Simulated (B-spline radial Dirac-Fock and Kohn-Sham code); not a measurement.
# Ra²⁺ 6s: cross section and angular parameters

System: the Ra²⁺ ion, [Xe] 4f14 5d10 6s2 6p6; threshold 52.13 eV (orbital energy of the model). Method: Dirac-Hartree-Slater photoionisation with a Latter tail; cross sections with all multipoles, angular parameters from the dipole term and its interference with E2. Computed with an atomic code on a B-spline grid.

The run's input, task.json:

```json
{"items": [{
  "Z": 88,
  "q": 2,
  "cfg": [[1, 0, 2], [2, 0, 2], [2, 1, 6], [3, 0, 2], [3, 1, 6], [3, 2, 10], [4, 0, 2], [4, 1, 6], [4, 2, 10], [4, 3, 14], [5, 0, 2], [5, 1, 6], [5, 2, 10], [6, 0, 2], [6, 1, 6]],
  "A": 226,
  "rrms": 5.7211,
  "do": "xps",
  "hv": [53.7, 60, 104.0, 108.0, 121.0, 200, 277.0, 367.0, 400.0, 403.0, 457.0, 552.0, 732.0, 800, 831.0, 877.0, 888.0, 967.0, 1000, 1253.6, 2000, 3420.0, 3440.0, 3520.0, 5310.0, 6000, 6960.0, 7290.0, 13300.0, 15000]
}]}
```

Command: `python xray2_run.py task.json out`

For linearly polarised light dσ/dΩ = σ/(4π) [1 + β P₂(cos θ) + (δ + γ cos²θ) sin θ cos φ], with θ from the polarisation vector and φ the angle between the beam and the projection of the electron momentum on the plane normal to the polarisation.

```tsv
hν (eV)	σ (kb)	β	γ
104	51.0	0.208	-0.090
108	?	?	?
121	44.6	0.500	-0.033
200	27.8	1.107	0.141
277	19.3	1.315	0.261
367	13.7	1.446	0.355
400	12.3	1.482	0.380
403	12.2	1.485	0.382
457	10.4	1.530	0.414
552	8.10	1.585	0.460
732	5.45	1.650	0.515
800	4.80	1.667	0.528
831	4.54	1.675	0.533
877	4.19	1.684	0.539
888	4.12	1.686	0.541
967	3.63	1.701	0.548
1000	3.45	1.706	0.550
1253.6	2.44	1.738	0.555
2000	1.16	1.788	0.496
3420	0.482	1.831	0.321
3440	0.477	1.831	0.318
3520	0.459	1.833	0.308
5310	0.225	1.856	0.107
6000	0.181	1.862	0.045
6960	0.139	1.869	-0.027
7290	0.128	1.871	-0.049
13300	0.0409	1.889	-0.191
15000	0.0323	1.891	-0.175
```

Q: Give the values at 108 eV.

A: σ = 49.5 kb, β = 0.289, γ = -0.079. For an s subshell δ is negligible.
